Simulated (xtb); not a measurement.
C$_{6}$H$_{9}$O (SMILES O=C1CC[CH]CC1), doublet, at a GFN2-xTB geometry, atoms displaced at random by about 0.06 Å a coordinate; xtb with GFN2-xTB.

This input is right and runs as meant.

The xtb input:
```
$ xtb mol.xyz --gfn 2 --chrg 0 --uhf 1 --ohess --json

# file mol.xyz
16

O     -2.28925516     0.17243533     0.40409457
C     -1.18740086     0.10265168     0.16156941
C     -0.17293184     1.34543641     0.27937671
C      1.02562790     1.21828738    -0.60674166
C      1.77885434    -0.04631562    -0.28165649
C      1.03716579    -1.30296321     0.25593327
C     -0.47240969    -1.16538921    -0.15168162
H     -0.66146569     2.18081985     0.05216491
H      0.00304270     1.35835217     1.31682284
H      1.69175747     1.82792004    -0.31904434
H      0.64798722     1.21240232    -1.69557992
H      2.89200157    -0.22825490    -0.45906363
H      1.42220869    -2.24169144    -0.01207380
H      0.95638512    -1.23580752     1.45558749
H     -1.02139990    -1.93680899     0.22782832
H     -0.51236741    -1.39111841    -1.27807581
```

It converges to -21.42593 Eh.

Edit:
```diff
-$ xtb mol.xyz --gfn 2 --chrg 0 --uhf 1 --ohess --json
+$ xtb mol.xyz --gfn 2 --chrg 0 --uhf 1 --ohess --iterations 3 --json
```

Q: What does the program do after this edit?

A: --iterations 3 is too few SCF cycles. The run doesn't converge: `-1- scf: Self consistent charge iterator did not converge`.

Edit:
```diff
-$ xtb mol.xyz --gfn 2 --chrg 0 --uhf 1 --ohess --json
+$ xtb mol.xyz --gfn 2 --chrg 0 --uhf 1 --ohess --solvent --json
```

Q: Predict the outcome of the edited job.

A: An option is misspelt. The program ignores the option; the run is otherwise unchanged.

Edit:
```diff
-$ xtb mol.xyz --gfn 2 --chrg 0 --uhf 1 --ohess --json
+$ xtb mol.xyz --gfn 3 --chrg 0 --uhf 1 --ohess --json
```

Q: What does the program do after this edit?

A: --gfn 3 names no method. The program accepts it and gives the same energy as the correct input, -21.42593 Eh, so here the slip does no harm.
